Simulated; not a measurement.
Gas-phase electronic energies from the program, PBE0-D4/def2-TZVP geometries. CCSD(T)/CBS is the MP2 limit (def2-TZVPP, def2-QZVPP) plus CCSD(T) − MP2 in def2-TZVPP, frozen cores. Functionals use def2-TZVPP. HSE06 is defined as in plane-wave codes. def2 core potentials past Kr. For Br, Ge, I outer-core shells are correlated without core-valence functions, which leaves a few kJ/mol of doubt a bond. Scalar relativity is left out up to krypton. Each species was taken in one conformer, which may not be the lowest.

Consider the formal exchange of groups at the Si–F bond: `F[SiH](Cl)[O][GeH3]` + `FC(Cl)(Br)I` → `Cl[SiH](Cl)[O][GeH3]` + `FC(F)(Br)I`.

`F[SiH](Cl)[O][GeH3]`:

Z-matrix (Å, degrees):
```
Si
Cl 1 2.045
O 1 1.600 2 110.7
F 1 1.587 2 106.3 3 -120.3
H 1 1.468 2 109.9 3 122.7
Ge 3 1.791 1 136.9 2 -35.4
H 6 1.534 3 108.2 1 -38.3
H 6 1.533 3 107.1 1 82.6
H 6 1.531 3 104.6 1 -158.2
```

`FC(Cl)(Br)I`:

```xyz
5

F     0.594    1.302   -0.121
C     0.039    0.101    0.053
Cl   -1.009    0.164    1.456
Br    1.462   -1.184    0.331
I    -1.086   -0.383   -1.720
```

`Cl[SiH](Cl)[O][GeH3]`:

```xyz
9

Cl   -0.068   -0.657   -2.514
Si   -0.836    0.626   -1.115
Cl   -2.659   -0.108   -0.547
O     0.150    0.739    0.144
Ge    0.959   -0.430    1.236
H    -1.027    1.946   -1.731
H     0.107   -1.705    1.287
H     2.350   -0.690    0.649
H     1.024    0.280    2.590
```

`FC(F)(Br)I`:

```xyz
5

F    -0.386    0.179   -1.351
C     0.017    0.117   -0.089
F     0.883    1.102    0.113
Br   -1.508    0.370    1.075
I     0.995   -1.769    0.253
```

| level | ΔE (kJ/mol) |
| --- | --- |
| r2SCAN0-D4 | 19.2 |
| HSE06 | 17.5 |
| SCS-MP2/def2-TZVPP | 37.3 |
| HF/CBS(def2) | 21.4 |

Question: What does CCSD(T)/CBS give? (Estimate.)

Answer: Computed: +35.7 kJ/mol. The listed levels differ from it by -16.5, -18.2, 1.6, -14.3 kJ/mol.

Largest T1 diagnostic among the species: 0.011.

Leaving LDA and LC-ωPBE aside and taking each functional with its dispersion term where it has one, the values, not all of them listed here, spread over 12.2 kJ/mol, from HSE06-D4 to B2PLYP. At CCSD(T), def2-SVP lies −26.3 kJ/mol from the extrapolated value and def2-TZVPP −5.3 kJ/mol. In def2-TZVPP, CCSD(T) changes the Hartree–Fock value by +11.8 kJ/mol (the triples alone add +1.1 kJ/mol) and MP2 changes it by +19.2 kJ/mol.

CCSD(T)/CBS has its own doubt, a few kJ/mol and more with outer-core shells, so smaller differences from it don't rank the levels.

Wall-clock times of runs on species here (5 to 9 atoms): LC-wPBE/def2-TZVPP single point (2 runs), 2.7 s each; PBE0-D4/def2-TZVPP single point (4 runs), 2.8 to 4.2 s each; r2SCAN0-D4/def2-TZVPP single point (4 runs), 5 to 6.5 s each; MP2/def2-QZVPP single point (4 runs), 15 to 29 s each; PBE0-D4/def2-TZVP relaxation (4 runs), 23 to 35 s each; CCSD(T)/def2-TZVPP single point (4 runs), 49 s to 3.6 min each. They ran on 4 threads of various AMD EPYC and Arm Neoverse processors (where recorded). Some hosts were shared with other jobs. The program was a development build.
